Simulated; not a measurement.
Values are calculated unless marked as measured or tabulated.
The einsteinium ion Es94+, 5 electrons, occupied as [He] 2s1 2p1 3p1 (not the ground configuration).

Level of theory: scalar-relativistic Kohn-Sham, PBE, spin-unpolarised, spherical densities, point nucleus (a radial shooting solver on a logarithmic mesh with Libxc functionals).

Energy parts (eV):
part                      energy
total                 -401696.75
kinetic                558590.91
electron-nucleus      -966809.36
Hartree                  9536.20
exchange-correlation    -3014.50

Orbitals (lengths in bohr, moments of r in powers of bohr):
| orbital | occ. | eigenvalue (eV) | <1/r> |
|---|---|---|---|
| 1s | 2 | -153004.0 | 142.3 |
| 2s | 1 | -38684.91 | 34.69 |
| 2p | 1 | -33569.26 | 27.58 |
| 3p | 1 | -14705.62 | 11.97 |

The highest occupied level is 3p at -14705.6 eV. The density falls to 0.001 e/bohr^3 at r = 0.36 bohr.

Run on one thread of a shared host, so times are rough (Arm Neoverse N1): 0.07 s of CPU time, 0.07 s wall, 11 iterations on 2476 mesh points.
